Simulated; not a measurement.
Values are calculated unless marked as measured or tabulated.
Question: All-electron atom: Np45+ in [Kr] 4d10 4f2 (the NIST ground configuration). Level of theory: scalar-relativistic Kohn-Sham, PBE, spin-polarised, spherical densities, finite nucleus; open shells are filled with parallel spins first (spin-orbit coupling, left out, can overturn this in heavy ions); Fermi nuclear charge, rms radius 5.7436 fm (a radial shooting solver on a logarithmic mesh with Libxc functionals). Some entries of the table are withheld. Estimate them.

orbital,occ.,eigenvalue (Ry),<r^2> (bohr^2)
1s down,1,-8895.409,0.0002540
1s up,1,-8895.409,0.0002540
2s up,1,-1789.928,0.003789
2s down,1,-1789.917,0.003789
2p up,3,-1507.829,0.003405
2p down,3,-1507.820,0.003405
3s up,1,-561.8214,0.02400
3s down,1,-561.5494,0.02398
3p up,3,-483.3626,0.02570
3p down,3,-483.0735,0.02568
3d up,5,-417.0086,0.02133
3d down,5,-416.7865,0.02131
4s up,1,(1),0.1005
4s down,1,(2),0.1006
4p up,3,(3),0.1130
4p down,3,(4),0.1132
4d up,5,-185.3358,0.1152
4d down,5,-184.9978,0.1154
4f up,2,-160.7497,(5)
4f down,0,-160.3350,(6)

Answer: 
(1) 4s up eigenvalue (Ry): -239.0130
(2) 4s down eigenvalue (Ry): -238.6462
(3) 4p up eigenvalue (Ry): -211.3703
(4) 4p down eigenvalue (Ry): -211.0349
(5) 4f up <r^2> (bohr^2): 0.09839
(6) 4f down <r^2> (bohr^2): 0.09864

Timing: the calculation behind this took 0.18 s on one thread (processor not recorded).
